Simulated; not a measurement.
# Nudged elastic band run: BCl$_{3}$F

The input (input.yaml):

```yaml
crystal:
  periodic: [false, false, false]
  atoms:
    - { symbol: B, position_ang: [0.000994, 0.11356, 0.963884] }
    - { symbol: Cl, position_ang: [-0.002359, -1.692635, 1.473142] }
    - { symbol: Cl, position_ang: [1.500098, 0.309823, -0.143595] }
    - { symbol: Cl, position_ang: [-1.500241, 0.310868, -0.142212] }
    - { symbol: F, position_ang: [0.001508, 0.958385, 2.008781] }
magnetization:
  spin_polarized: true
  initial_magnetization: 1
basis:
  gaussian: { orbitals: def2-SVP }
hamiltonian:
  xc: pbe
  dispersion: d4
neb:
  order_check: false
  images: 9
  f_tol: 0.05
  max_iterations: 58
  final_atoms:
    - { symbol: B, position_ang: [-0.00029643, -0.04518996, -0.00151184] }
    - { symbol: Cl, position_ang: [0.00033213, 0.05099166, 1.76553036] }
    - { symbol: Cl, position_ang: [1.52194476, -0.09246247, -0.85529726] }
    - { symbol: Cl, position_ang: [-1.52314489, -0.09142267, -0.85427166] }
    - { symbol: F, position_ang: [0.00116443, 0.17808444, 4.1055504] }
  initial_path:
    images:
      - { positions_ang: [[0.000994, 0.11356, 0.963884], [-0.002359, -1.692635, 1.473142], [1.500098, 0.309823, -0.143595], [-1.500241, 0.310868, -0.142212], [0.001508, 0.958385, 2.008781]] }
      - { positions_ang: [[0.00075311, 0.09943617, 0.77132898], [-0.00182255, -1.36729983, 1.60017294], [1.52214923, 0.26593093, -0.30049388], [-1.5224419, 0.26699764, -0.29921237], [0.00136211, 0.73493608, 2.38820434]] }
      - { positions_ang: [[0.00051222, 0.08531235, 0.57877395], [-0.0012861, -1.04196466, 1.72720388], [1.54420047, 0.22203887, -0.45739276], [-1.5446428, 0.22312729, -0.45621274], [0.00121621, 0.51148715, 2.76762767]] }
      - { positions_ang: [[0.00027134, 0.07118852, 0.38621893], [-0.00074965, -0.71662948, 1.85423482], [1.5662517, 0.1781468, -0.61429164], [-1.5668437, 0.17925693, -0.61321311], [0.00107032, 0.28803823, 3.14705101]] }
      - { positions_ang: [[3.045e-05, 0.05706469, 0.1936639], [-0.0002132, -0.39129431, 1.98126576], [1.58830293, 0.13425473, -0.77119053], [-1.58904461, 0.13538658, -0.77021348], [0.00092443, 0.06458931, 3.52647434]] }
      - { positions_ang: [[-0.00021044, 0.04294086, 0.00110888], [0.00032325, -0.06595914, 2.1082967], [1.61035417, 0.09036266, -0.92808941], [-1.61124551, 0.09151622, -0.92721385], [0.00077853, -0.15885961, 3.90589768]] }
      - { positions_ang: [[-0.00022764, 0.0253147, 0.00058474], [0.00032503, -0.04256898, 2.03974343], [1.59267229, 0.05379764, -0.91353098], [-1.59362538, 0.05492844, -0.91262541], [0.00085571, -0.0914708, 3.94582822]] }
      - { positions_ang: [[-0.00024484, 0.00768853, 6.059e-05], [0.0003268, -0.01917882, 1.97119016], [1.5749904, 0.01723261, -0.89897255], [-1.57600526, 0.01834067, -0.89803698], [0.00093289, -0.02408199, 3.98575877]] }
      - { positions_ang: [[-0.00026204, -0.00993763, -0.00046355], [0.00032858, 0.00421134, 1.9026369], [1.55730852, -0.01933242, -0.88441412], [-1.55838514, -0.01824711, -0.88344854], [0.00101007, 0.04330682, 4.02568931]] }
      - { positions_ang: [[-0.00027924, -0.0275638, -0.0009877], [0.00033036, 0.0276015, 1.83408363], [1.53962664, -0.05589744, -0.86985569], [-1.54076501, -0.05483489, -0.8688601], [0.00108725, 0.11069563, 4.06561985]] }
      - { positions_ang: [[-0.00029643, -0.04518996, -0.00151184], [0.00033213, 0.05099166, 1.76553036], [1.52194476, -0.09246247, -0.85529726], [-1.52314489, -0.09142267, -0.85427166], [0.00116443, 0.17808444, 4.1055504]] }
```

Run as:

```bash
$ dft run input.yaml --threads 2 --pin off --max-ram 3072MiB --backend cpu --events-out ev --progress --plain --runs-dir out
```

Output, in part (warnings, iteration lines):

```
NEB end point (image 0): max|allowed force component| = 1.345e-2 eV/Å (the criterion of neb.relax_end_points is 1.000e-2)
NEB end point (image 10): max|allowed force component| = 2.871e-2 eV/Å (the criterion of neb.relax_end_points is 1.000e-2)
NEB iter   1: max|band force component| = 7.037e0 eV/Å  barrier→ = 4.3036 eV  barrier← = 1.6575 eV  Δτ_max = 0.2000 Å  (1660 SCF iters)
NEB iter   2: max|band force component| = 4.435e0 eV/Å  barrier→ = 3.5594 eV  barrier← = 0.9133 eV  Δτ_max = 0.2000 Å  (384 SCF iters)
NEB iter   3: max|band force component| = 3.325e0 eV/Å  barrier→ = 3.3530 eV  barrier← = 0.7069 eV  Δτ_max = 0.1006 Å  (387 SCF iters)
NEB iter   4: max|band force component| = 3.120e0 eV/Å  barrier→ = 3.2144 eV  barrier← = 0.5683 eV  Δτ_max = 0.0991 Å  (386 SCF iters)
NEB iter   5: max|band force component| = 2.022e0 eV/Å  barrier→ = 2.8195 eV  barrier← = 0.1734 eV  Δτ_max = 0.1000 Å  (393 SCF iters)
NEB iter   6: max|band force component| = 1.752e0 eV/Å  barrier→ = 2.7288 eV  barrier← = 0.0827 eV  Δτ_max = 0.1003 Å  (377 SCF iters)
NEB iter   7: max|band force component| = 1.764e0 eV/Å  barrier→ = 2.6461 eV  barrier← = 0.0000 eV  Δτ_max = 0.1017 Å  (380 SCF iters)
NEB iter   8: max|band force component| = 1.694e0 eV/Å  barrier→ = 2.6461 eV  barrier← = 0.0000 eV  Δτ_max = 0.0982 Å  (382 SCF iters)
NEB iter   9: max|band force component| = 1.399e0 eV/Å  barrier→ = 2.6461 eV  barrier← = 0.0000 eV  Δτ_max = 0.0490 Å  (372 SCF iters)
NEB iter  10: max|band force component| = 1.018e0 eV/Å  barrier→ = 2.6461 eV  barrier← = 0.0000 eV  Δτ_max = 0.0504 Å  (385 SCF iters)
NEB iter  11: max|band force component| = 1.002e0 eV/Å  barrier→ = 2.6461 eV  barrier← = 0.0000 eV  Δτ_max = 0.0251 Å  (369 SCF iters)
NEB iter  12: max|band force component| = 6.053e-1 eV/Å  barrier→ = 2.6461 eV  barrier← = 0.0000 eV  Δτ_max = 0.0251 Å  (361 SCF iters)
NEB iter  13: max|band force component| = 5.942e-1 eV/Å  barrier→ = 2.6461 eV  barrier← = 0.0000 eV  Δτ_max = 0.0251 Å  (368 SCF iters)
NEB iter  14: max|band force component| = 5.736e-1 eV/Å  barrier→ = 2.6461 eV  barrier← = 0.0000 eV  Δτ_max = 0.0252 Å  (364 SCF iters)
NEB iter  15: max|band force component| = 5.548e-1 eV/Å  barrier→ = 2.6461 eV  barrier← = 0.0000 eV  Δτ_max = 0.0125 Å  (365 SCF iters)
NEB iter  16: max|band force component| = 4.792e-1 eV/Å  barrier→ = 2.5930 eV  barrier← = -0.0531 eV  CI = image 9  Δτ_max = 0.0251 Å  (348 SCF iters)
NEB iter  17: max|band force component| = 4.371e-1 eV/Å  barrier→ = 2.6018 eV  barrier← = -0.0443 eV  CI = image 9  Δτ_max = 0.0501 Å  (372 SCF iters)
NEB iter  18: max|band force component| = 4.336e-1 eV/Å  barrier→ = 2.6123 eV  barrier← = -0.0338 eV  CI = image 9  Δτ_max = 0.0502 Å  (375 SCF iters)
NEB iter  19: max|band force component| = 4.933e-1 eV/Å  barrier→ = 2.6136 eV  barrier← = -0.0325 eV  CI = image 9  Δτ_max = 0.0251 Å  (379 SCF iters)
NEB iter  20: max|band force component| = 3.589e-1 eV/Å  barrier→ = 2.6142 eV  barrier← = -0.0319 eV  CI = image 9  Δτ_max = 0.0251 Å  (381 SCF iters)
NEB iter  21: max|band force component| = 3.689e-1 eV/Å  barrier→ = 2.6186 eV  barrier← = -0.0275 eV  CI = image 9  Δτ_max = 0.0125 Å  (352 SCF iters)
NEB iter  22: max|band force component| = 3.233e-1 eV/Å  barrier→ = 2.6210 eV  barrier← = -0.0251 eV  CI = image 9  Δτ_max = 0.0125 Å  (375 SCF iters)
NEB iter  23: max|band force component| = 3.325e-1 eV/Å  barrier→ = 2.6237 eV  barrier← = -0.0224 eV  CI = image 9  Δτ_max = 0.0125 Å  (354 SCF iters)
NEB iter  24: max|band force component| = 3.548e-1 eV/Å  barrier→ = 2.6251 eV  barrier← = -0.0210 eV  CI = image 9  Δτ_max = 0.0125 Å  (349 SCF iters)
NEB iter  25: max|band force component| = 3.697e-1 eV/Å  barrier→ = 2.6226 eV  barrier← = -0.0235 eV  CI = image 9  Δτ_max = 0.0251 Å  (353 SCF iters)
NEB iter  26: max|band force component| = 3.762e-1 eV/Å  barrier→ = 2.6276 eV  barrier← = -0.0185 eV  CI = image 9  Δτ_max = 0.0504 Å  (371 SCF iters)
NEB iter  27: max|band force component| = 3.693e-1 eV/Å  barrier→ = 2.6344 eV  barrier← = -0.0117 eV  CI = image 9  Δτ_max = 0.0505 Å  (385 SCF iters)
NEB iter  28: max|band force component| = 3.345e-1 eV/Å  barrier→ = 2.6408 eV  barrier← = -0.0053 eV  CI = image 9  Δτ_max = 0.0504 Å  (394 SCF iters)
NEB iter  29: max|band force component| = 6.395e-1 eV/Å  barrier→ = 2.6442 eV  barrier← = -0.0019 eV  CI = image 9  Δτ_max = 0.0250 Å  (381 SCF iters)
NEB iter  30: max|band force component| = 4.105e-1 eV/Å  barrier→ = 2.6451 eV  barrier← = -0.0010 eV  CI = image 9  Δτ_max = 0.0251 Å  (379 SCF iters)
NEB iter  31: max|band force component| = 3.652e-1 eV/Å  barrier→ = 2.6471 eV  barrier← = 0.0010 eV  CI = image 9  Δτ_max = 0.0251 Å  (358 SCF iters)
NEB iter  32: max|band force component| = 3.562e-1 eV/Å  barrier→ = 2.6459 eV  barrier← = -0.0002 eV  CI = image 9  Δτ_max = 0.0125 Å  (356 SCF iters)
NEB iter  33: max|band force component| = 2.040e-1 eV/Å  barrier→ = 2.6455 eV  barrier← = -0.0006 eV  CI = image 9  Δτ_max = 0.0125 Å  (348 SCF iters)
NEB iter  34: max|band force component| = 1.357e-1 eV/Å  barrier→ = 2.6458 eV  barrier← = -0.0003 eV  CI = image 9  Δτ_max = 0.0125 Å  (348 SCF iters)
NEB iter  35: max|band force component| = 1.409e-1 eV/Å  barrier→ = 2.6461 eV  barrier← = -0.0000 eV  CI = image 9  Δτ_max = 0.0125 Å  (346 SCF iters)
NEB iter  36: max|band force component| = 1.627e-1 eV/Å  barrier→ = 2.6460 eV  barrier← = -0.0001 eV  CI = image 9  Δτ_max = 0.0125 Å  (345 SCF iters)
NEB iter  37: max|band force component| = 2.946e-1 eV/Å  barrier→ = 2.6461 eV  barrier← = -0.0000 eV  CI = image 9  Δτ_max = 0.0063 Å  (360 SCF iters)
NEB iter  38: max|band force component| = 1.597e-1 eV/Å  barrier→ = 2.6461 eV  barrier← = 0.0000 eV  CI = image 9  Δτ_max = 0.0125 Å  (349 SCF iters)
NEB iter  39: max|band force component| = 1.750e-1 eV/Å  barrier→ = 2.6464 eV  barrier← = 0.0003 eV  CI = image 9  Δτ_max = 0.0125 Å  (346 SCF iters)
NEB iter  40: max|band force component| = 1.688e-1 eV/Å  barrier→ = 2.6460 eV  barrier← = -0.0001 eV  CI = image 9  Δτ_max = 0.0125 Å  (360 SCF iters)
NEB iter  41: max|band force component| = 1.749e-1 eV/Å  barrier→ = 2.6460 eV  barrier← = -0.0001 eV  CI = image 9  Δτ_max = 0.0125 Å  (361 SCF iters)
NEB iter  42: max|band force component| = 2.060e-1 eV/Å  barrier→ = 2.6461 eV  barrier← = -0.0000 eV  CI = image 9  Δτ_max = 0.0063 Å  (340 SCF iters)
NEB iter  43: max|band force component| = 1.901e-1 eV/Å  barrier→ = 2.6460 eV  barrier← = -0.0001 eV  CI = image 9  Δτ_max = 0.0063 Å  (331 SCF iters)
NEB iter  44: max|band force component| = 1.604e-1 eV/Å  barrier→ = 2.6461 eV  barrier← = -0.0000 eV  CI = image 9  Δτ_max = 0.0063 Å  (330 SCF iters)
NEB iter  45: max|band force component| = 1.644e-1 eV/Å  barrier→ = 2.6461 eV  barrier← = -0.0000 eV  CI = image 9  Δτ_max = 0.0125 Å  (332 SCF iters)
NEB iter  46: max|band force component| = 1.692e-1 eV/Å  barrier→ = 2.6461 eV  barrier← = -0.0000 eV  CI = image 9  Δτ_max = 0.0251 Å  (340 SCF iters)
NEB iter  47: max|band force component| = 1.503e-1 eV/Å  barrier→ = 2.6461 eV  barrier← = -0.0000 eV  CI = image 9  Δτ_max = 0.0251 Å  (340 SCF iters)
NEB iter  48: max|band force component| = 2.796e-1 eV/Å  barrier→ = 2.6461 eV  barrier← = -0.0000 eV  CI = image 9  Δτ_max = 0.0125 Å  (356 SCF iters)
NEB iter  49: max|band force component| = 1.925e-1 eV/Å  barrier→ = 2.6461 eV  barrier← = -0.0000 eV  CI = image 9  Δτ_max = 0.0125 Å  (350 SCF iters)
NEB iter  50: max|band force component| = 1.975e-1 eV/Å  barrier→ = 2.6461 eV  barrier← = -0.0000 eV  CI = image 9  Δτ_max = 0.0063 Å  (342 SCF iters)
NEB iter  51: max|band force component| = 1.887e-1 eV/Å  barrier→ = 2.6461 eV  barrier← = -0.0000 eV  CI = image 9  Δτ_max = 0.0063 Å  (313 SCF iters)
NEB iter  52: max|band force component| = 1.533e-1 eV/Å  barrier→ = 2.6461 eV  barrier← = -0.0000 eV  CI = image 9  Δτ_max = 0.0063 Å  (317 SCF iters)
NEB iter  53: max|band force component| = 1.349e-1 eV/Å  barrier→ = 2.6461 eV  barrier← = -0.0000 eV  CI = image 9  Δτ_max = 0.0063 Å  (300 SCF iters)
NEB iter  54: max|band force component| = 1.344e-1 eV/Å  barrier→ = 2.6461 eV  barrier← = -0.0000 eV  CI = image 9  Δτ_max = 0.0125 Å  (314 SCF iters)
NEB iter  55: max|band force component| = 1.333e-1 eV/Å  barrier→ = 2.6461 eV  barrier← = -0.0000 eV  CI = image 9  Δτ_max = 0.0251 Å  (333 SCF iters)
NEB iter  56: max|band force component| = 2.110e-1 eV/Å  barrier→ = 2.6461 eV  barrier← = -0.0000 eV  CI = image 9  Δτ_max = 0.0125 Å  (340 SCF iters)
NEB iter  57: max|band force component| = 1.314e-1 eV/Å  barrier→ = 2.6461 eV  barrier← = -0.0000 eV  CI = image 9  Δτ_max = 0.0251 Å  (343 SCF iters)
NEB iter  58: max|band force component| = 1.226e-1 eV/Å  barrier→ = 2.6461 eV  barrier← = -0.0000 eV  CI = image 9  Δτ_max = 0.0250 Å  (342 SCF iters)
Error: NEB band did not converge after 58 iterations: max|band force component| = 1.23e-1 eV/Å (threshold 5.0e-2); raise `neb.max_iterations` in a new run, which can start from the last band evaluated (`neb.initial_path`, with `crystal.atoms` and `neb.final_atoms` set to its first and last images), …
```

It did not converge within its limit. The band didn't meet its force threshold, so its energies are provisional: the largest band force was still 0.12 eV/Å, and over the last iterations the top stayed at 2.65 eV.

Final band (atoms are numbered from 1 in the order of the input):

| image | path coordinate (Å) | energy (eV) | B1–F5 (Å) |
| --- | --- | --- | --- |
| 0 | 0.00 | 0.00 | 1.34 |
| 1 | 0.46 | 0.64 | 1.46 |
| 2 | 0.91 | 1.82 | 1.97 |
| 3 | 1.37 | 2.15 | 2.50 |
| 4 | 1.83 | 2.22 | 2.85 |
| 5 | 2.28 | 2.26 | 3.18 |
| 6 | 2.74 | 2.33 | 3.53 |
| 7 | 3.22 | 2.39 | 3.76 |
| 8 | 3.71 | 2.49 | 3.97 |
| 9 | 4.20 | 2.65 | 4.11 |
| 10 | 4.21 | 2.65 | 4.11 |

Time of the run: 18 min on 2 threads of Arm Neoverse V2, with other jobs on the host, peak memory 0.21 GiB.
